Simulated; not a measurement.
Values are calculated unless marked as measured or tabulated.
Pu49+, configuration [Kr] 4d8 7f1 (not the ground configuration). Level of theory: Dirac Kohn-Sham, PBE, spin-unpolarised, spherical densities, finite nucleus; open shells fill j = l - 1/2 first; Fermi nuclear charge, rms radius 5.8948 fm (a radial shooting solver on a logarithmic mesh with Libxc functionals).

Radial electron density D(r) = 4 pi r^2 rho(r):

r (bohr),D(r) (e/bohr)
0.000534,11.09
0.0006167,13.53
0.0007065,16.29
0.000816,19.74
0.0009349,23.59
0.00108,28.38
0.001237,33.64
0.001429,40.08
0.00165,47.46
0.00189,55.33
0.002183,64.62
0.002501,74.23
0.002888,85.14
0.003309,95.92
0.003821,107.5
0.004413,118.7
0.005056,128.4
0.005839,137.1
0.00669,143.3
0.007726,146.9
0.008852,147.5
0.01022,145.1
0.01181,140.4
0.01353,135.1
0.01562,130.5
0.0179,129.2
0.02067,132.7
0.02368,141.3
0.02735,154.7
0.03158,169.3
0.03618,179.7
0.04179,182.9
0.04788,177.0
0.05529,164.0
0.06335,151.8
0.07316,146.7
0.08449,153.0
0.0968,164.7
0.1118,171.0
0.1281,160.9
0.1479,132.3
0.1695,99.86
0.1957,76.60
0.226,72.13
0.259,77.03
0.2991,76.16
0.3426,62.41
0.3957,39.50
0.4533,19.75
0.5236,6.901
0.6046,1.827
0.6927,0.8930
0.8,0.6674
0.9166,0.1242
1.059,0.1768
1.213,1.036
1.401,1.401
1.617,0.8006
1.853,0.2463
2.14,0.03533
2.452,0.002813

D(r) has 5 maxima, at r = 0.00850, 0.0408, 0.111, 0.276, 1.36 bohr, and minima at 0.0175, 0.0726, 0.219, 0.977 bohr, inside which lie 2.08, 10.96, 29.33, 44.26 electrons.

Cost: the calculation behind this took 0.11 s on one thread (processor not recorded).
